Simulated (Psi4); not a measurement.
H3Cl2GaO2 (SMILES O.[OH][Ga]([Cl])[Cl]), singlet, geometry from GFN2-xTB (such geometries of metal compounds can be far from the true shape).

Here is a job for Psi4.
```
memory 2 GB

molecule mol {
0 1
Ga   -0.065366    0.171605   -0.065559
Cl    1.428767   -0.252173   -1.463647
Cl    0.228859    0.589698    1.965292
O    -1.614771    0.718131   -0.749496
H    -1.831943    1.619674   -0.970249
O    -1.027921   -1.836358    0.064920
H    -1.466386   -1.906655   -0.793799
H    -1.713418   -1.824886    0.745029
}

set {
  basis cc-pvdz
  reference rks
}

energy('pbe0')
print_variables()
```

Q: What is the computed number of basis functions (PBE0/cc-pVDZ (Psi4))?

A: 106

Q: What is the nuclear repulsion energy at this geometry, which depends on neither the functional nor the basis?

A: 591.4156 Eh
